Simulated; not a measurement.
Gas-phase electronic energies from the program, PBE0-D4/def2-TZVP geometries. CCSD(T)/CBS adds triple-zeta CCSD(T) − MP2 to the extrapolated MP2 energy (def2 sets, frozen cores). This one scheme is used for every species. Functionals use def2-TZVPP. One conformer a species, not always the lowest.

`BB(C)[SiH2]F` + `[SiH3]S` → `F[SiH2]S[SiH3]` + `BBC`  (cleavage of the Si–B bond)

| level | ΔE (kcal/mol) |
| --- | --- |
| PBE | -15.7 |
| MP2/def2-TZVPP | -20.8 |

Task: What does CCSD(T)/CBS give? (Best estimate.)

Result: Computed: -19.4 kcal/mol. The listed levels differ from it by 3.7, -1.4 kcal/mol.

Largest T1 diagnostic among the species: 0.013.

From PBE to PBE0 (25 % exact exchange), in def2-TZVPP and without D4, ΔE moves by −1.6 kcal/mol.

CCSD(T)/CBS has its own doubt, a few kJ/mol and more with outer-core shells, so smaller differences from it don't rank the levels.

Wall times of runs on species here: PBE0-D4/def2-TZVP vibrational analysis (3 runs), 28 s to 8.5 min each. They ran on 2 threads of Arm Neoverse V1 (where recorded). Some shared hosts; development build.
